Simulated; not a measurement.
Gas-phase electronic energies from the program, PBE0-D4/def2-TZVP geometries. CCSD(T)/CBS is the MP2 limit (def2-TZVPP, def2-QZVPP) plus CCSD(T) − MP2 in def2-TZVPP, frozen cores. Functionals use def2-TZVPP. Elements past krypton have def2 core potentials. For Sn outer-core shells are correlated without core-valence functions, which leaves a few kJ/mol of doubt a bond. One conformer a species, not always the lowest.

Reaction (ligand exchange at the Si–C bond): `C[CH]([SiH3])[SnH3]` + `COB(C)O` → `COB(C)O[SiH3]` + `C[CH2][SnH3]`

```tsv
level	ΔE (eV)
PBE0	-0.86
CCSD/def2-TZVPP	-0.94
MP2/def2-QZVPP	-0.88
MP2/CBS(def2)	-0.87
```

(1) What does CCSD(T)/CBS give? (An estimate is asked.)

Largest T1 diagnostic among the species: 0.012.

Answers

(1) The calculation gave: -0.89 eV. The listed levels differ from it by 0.03, -0.05, 0.01, 0.02 eV.

From PBE to PBE0 (25 % exact exchange), in def2-TZVPP and without D4, ΔE moves by −0.04 eV. The D4 term adds +0.05 eV with B3LYP and +0.03 eV with PBE0; it sums over pairs of atoms, weighted by their polarisabilities, and B3LYP, whose exchange is more repulsive, gets the larger term.

B3LYP here is the variant with VWN-RPA as its local correlation; programs differ in this.

CCSD(T)/CBS has its own doubt, a few kJ/mol and more with outer-core shells, so smaller differences from it don't rank the levels.

Wall-clock times of runs on species here (11 to 15 atoms): PBE0-D4/def2-TZVPP single point (4 runs), 1.6 to 17 s each on 2 to 4 threads, plus one NVIDIA H100 GPU for 2 of the runs; PBE0-D4/def2-TZVP vibrational analysis (2 runs), 83 s to 2.1 min each on 4 threads. They ran on AMD EPYC 7R13 or Arm Neoverse V2 (where recorded). Some hosts and some GPUs were shared, so the times are rough. The program was a development build.
